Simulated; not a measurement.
Reactions of `S[SiH2][SiH2][GeH3]`.

Program: an electronic-structure code. Geometries: PBE0-D4/def2-TZVP. ΔE: electronic, gas phase. CCSD(T)/CBS is the MP2 limit (def2-TZVPP, def2-QZVPP) plus CCSD(T) − MP2 in def2-TZVPP, frozen cores. This one scheme is used for every species. Functionals use def2-TZVPP. For Ge outer-core shells are correlated without core-valence functions, which leaves a few kJ/mol of doubt a bond. Scalar relativity is left out up to krypton. Each species was taken in one conformer, which may not be the lowest.

```
                                                                           reaction  ωB97M-V (kJ/mol)
`S[SiH2][SiH2][GeH3]` + `[SiH3]BO[SiH3]` → `[SiH3][SiH2][SiH2][GeH3]` + `[SiH3]OBS`               -51
             `S[SiH2][SiH2][GeH3]` + `C=NCF` → `C=N[CH](F)[GeH3]` + `[SiH3][SiH2]S`                67
                          `S[SiH2][SiH2][GeH3]` + NH₃ → `N[SiH2]S` + `[SiH3][GeH3]`               -50
            `S[SiH2][SiH2][GeH3]` + `SB(Cl)Cl` → `S[SiH2]S` + `ClB(Cl)[SiH2][GeH3]`                25
    `S[SiH2][SiH2][GeH3]` + `[SiH3][GeH3]` → `[GeH3][SiH2][SiH2][SiH2][GeH3]` + H₂S                42
                    `S[SiH2][SiH2][GeH3]` + `OCS` → `OC[S][GeH3]` + `[SiH3][SiH2]S`               -25
```

Give the CCSD(T)/CBS values in the same order. (Estimate.)

The calculation gave: -52, 69, -42, 26, 38, -23 kJ/mol.

Largest T1 diagnostic: 0.014, for `[SiH3]BO[SiH3]`.

Wall-clock times of runs on species here (3 to 17 atoms): PBE0-D4/def2-TZVPP single point (17 runs), 0.25 to 5.5 s each on 2 to 8 threads, plus one NVIDIA H100 GPU for 2 of the runs; PBE0-D4/def2-TZVP vibrational analysis (12 runs), 2.9 s to 3.1 min each on 2 to 8 threads. They ran on various AMD EPYC, Arm Neoverse and Intel Xeon processors (where recorded). Some hosts and some GPUs were shared with other jobs. The program was a development build.
